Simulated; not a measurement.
Reactions of AlH5O2Si, SMILES `[OH][AlH][SiH2]O`.

Computed with an electronic-structure code on PBE0-D4/def2-TZVP structures; ΔE is electronic, products minus reactants. CCSD(T)/CBS adds triple-zeta CCSD(T) − MP2 to the extrapolated MP2 energy (def2 sets, frozen cores). This one scheme is used for every species. DFT in def2-TZVPP. For Ga, Ge, Se outer-core shells are correlated without core-valence functions, which leaves a few kJ/mol of doubt a bond. Scalar relativity is left out up to krypton. One conformer a species, not always the lowest.

| reaction | r2SCAN-D4 (kJ/mol) | ωB97X-V (kJ/mol) | B2PLYP (kJ/mol) |
| --- | --- | --- | --- |
| `[OH][AlH][SiH2]O` + `NBO` → `OBN[SiH2]O` + `[OH][AlH2]` | -64 | -67 | -69 |
| `[OH][AlH][SiH2]O` + `C[O][GeH3]` → `O[SiH2][O][GeH3]` + `[CH3][AlH][OH]` | -240 | -235 | -244 |
| `[OH][AlH][SiH2]O` + `B[CH2][GaH][CH3]` → `[CH3][Al]([OH])[SiH2]O` + `B[CH2][GaH2]` | -12 | -10 | -10 |
| `[OH][AlH][SiH2]O` → `[OH][AlH][OH]` + `[SiH2]` | 189 | 180 | 160 |
| `[OH][AlH][SiH2]O` + `[OH][GeH3]` → `O[SiH2][GeH2][OH]` + `[OH][AlH2]` | -15 | -16 | -17 |
| `[OH][AlH][SiH2]O` + NH₃ → `[NH2][AlH][SiH2]O` + H₂O | 41 | 41 | 43 |
| `[OH][AlH][SiH2]O` + `C[BH][AlH2]` → `CB[SiH2]O` + `[OH][AlH][AlH2]` | -22 | -25 | -24 |
| `[OH][AlH][SiH2]O` + `OC=S` → `O[SiH2]OC=S` + `[OH][AlH2]` | -110 | -114 | -121 |
| `[OH][AlH][SiH2]O` + H₂Se → `[OH][AlH][SiH2][SeH]` + H₂O | 3 | 7 | 11 |
| `[OH][AlH][SiH2]O` + `C[SiH2]N` → `C[SiH2]N[SiH2]O` + `[OH][AlH2]` | -88 | -91 | -93 |

Problem. Give the CCSD(T)/CBS values in the same order. (An estimate is asked.)

Solution. Computed: -70, -245, -6, 167, -17, 38, -25, -117, -1, -93 kJ/mol.

Largest T1 diagnostic: 0.018, for `OC=S`.

Wall-clock times of runs on species here (3 to 14 atoms): PBE0-D4/def2-TZVPP single point (26 runs), 0.2 to 7 s each on 2 to 4 threads, plus one NVIDIA H100 GPU for one of the runs; PBE0-D4/def2-TZVP vibrational analysis (23 runs), 0.8 s to 2.7 min each on 2 to 4 threads. They ran on various AMD EPYC, Arm Neoverse and Intel Xeon processors (where recorded). Some hosts and some GPUs were shared with other jobs. The program was a development build.
